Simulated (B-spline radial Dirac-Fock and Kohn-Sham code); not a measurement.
**Bk³⁺: input and output of one calculation**

ΔSCF core binding energies without Breit or QED terms, calculated with a B-spline atomic structure program. Keys: rel is the Hamiltonian (dirac, or spin-free x2c and nr, where L3 and M5 stand for the whole 2p and 3d shells), method is hf or an exchange,correlation pair (spin-unpolarised, also for the hole states), nuc the nuclear model, radius_factor scales its radius, rmax is the box in bohr, h the logarithmic mesh step, order the B-spline order, points the quadrature points per cell, c_factor scales the speed of light, and damp, ndamp, maxit and tol steer the iteration. The run stops when the commutator error falls below 10·tol·max(1, Z/10), or the numerical noise floor, and the energy has settled to about 1e-8 Ha; the virial ratio is −V/T.

Input (task.json):

```json
{"items": [{"Z": 97, "q": 3, "cfg": [[1, 0, 2], [2, 0, 2], [2, 1, 6], [3, 0, 2], [3, 1, 6], [3, 2, 10], [4, 0, 2], [4, 1, 6], [4, 2, 10], [4, 3, 14], [5, 0, 2], [5, 1, 6], [5, 2, 10], [5, 3, 8], [6, 0, 2], [6, 1, 6]], "A": 247, "rrms": 5.8153, "do": "settings", "holes": ["K", "L3", "M5"],
  "settings": [{"rel": "dirac", "method": "hf", "nuc": "fermi", "radius_factor": 1.0, "rmax": 45.0, "h": 0.3, "order": 8, "points": 10, "c_factor": 5.0, "maxit": 60, "damp": 0.5, "ndamp": 3, "tol": 1e-08}]}]}
```

Command: `python xray2_run.py task.json out`

Ground-state iterations:

```
iter   energy (Ha)        error
   1   -29154.79581206  4.59e+00
   2   -29174.02579319  1.01e+00
   3   -29189.44768562  2.72e-01
   4   -29190.41052600  1.06e-01
   5   -29190.50616423  2.86e-02
   6   -29190.51761640  1.19e-02
   7   -29190.52020026  1.78e-03
   8   -29190.52024170  8.39e-04
   9   -29190.52025255  6.34e-05
  10   -29190.52025261  1.26e-06
  11   -29190.52025261  1.65e-07
```

The ground state converged in 11 iterations, with total energy -29190.52025 Ha, virial ratio 1.99367 and highest orbital energy -47.59 eV. ΔSCF binding energies: K (1s) 113364.2 eV, L3 (2p3/2) 19314.9 eV, M5 (3d5/2) 4290.1 eV.
